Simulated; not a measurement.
Reactions of H4Se2Si, SMILES `[SeH][SiH2][SeH]`.

Computed with an electronic-structure code on PBE0-D4/def2-TZVP structures; ΔE is electronic, products minus reactants. CBS: MP2 limit from def2 TZ/QZ plus the TZ coupled-cluster correction, frozen cores. This one scheme is used for every species. DFT in def2-TZVPP. For Ge, Se outer-core shells are correlated without core-valence functions, which leaves a few kJ/mol of doubt a bond. Scalar relativity is left out up to krypton. Each species was taken in one conformer, which may not be the lowest.

| reaction | HF/CBS(def2) (kJ/mol) | PBE0-D4 (kJ/mol) | CCSD(T)/CBS(def2) (kJ/mol) |
| --- | --- | --- | --- |
| `[SeH][SiH2][SeH]` + `[SiH3][NH][AlH][SeH]` → `[SeH][SiH]([SeH])[SeH]` + `[AlH2][NH][SiH3]` | 69 | 58 | 60 |
| `[SeH][SiH2][SeH]` + `COC(N)O` → `COC(O)[SeH]` + `N[SiH2][SeH]` | 38 | 39 | 32 |
| `[SeH][SiH2][SeH]` + HCl → `Cl[SiH2][SeH]` + H₂Se | -39 | -22 | -24 |
| `[SeH][SiH2][SeH]` + `B1O[SiH2]1` → `[SeH][SiH]1BO1` + `[SiH3][SeH]` | -6 | -5 | -4 |
| `[SeH][SiH2][SeH]` + `PBSP` → `P[Se][SiH2][SeH]` + `PBS` | -15 | -16 | -16 |
| `[SeH][SiH2][SeH]` + `N=[CH][GeH2][CH2]Cl` → `N=C[SiH2][SeH]` + `Cl[CH2][GeH2][SeH]` | -14 | -5 | -3 |
| `[SeH][SiH2][SeH]` + `C#C` → `C#C[SeH]` + `[SiH3][SeH]` | 104 | 106 | 112 |
| `[SeH][SiH2][SeH]` + `BBN` → `NB[SiH2][SeH]` + `B[SeH]` | -25 | -40 | -40 |
| `[SeH][SiH2][SeH]` + `F[Si](F)(F)[SeH]` → `F[Si](F)([SeH])[SeH]` + `F[SiH2][SeH]` | 22 | 16 | 17 |
| `[SeH][SiH2][SeH]` + `NBOCF` → `NB[SeH]` + `FCO[SiH2][SeH]` | 27 | 29 | 23 |

Largest T1 diagnostic: 0.017, for `B1O[SiH2]1`.

Wall-clock times of runs on species here (2 to 12 atoms): PBE0-D4/def2-TZVPP single point (30 runs), 0.2 to 19 s each; PBE0-D4/def2-TZVP vibrational analysis (21 runs), 1.5 s to 7.7 min each. They ran on 2 to 4 threads of various AMD EPYC, Arm Neoverse and Intel Xeon processors (where recorded). Some hosts were shared, so the times are rough. The program was a development build.
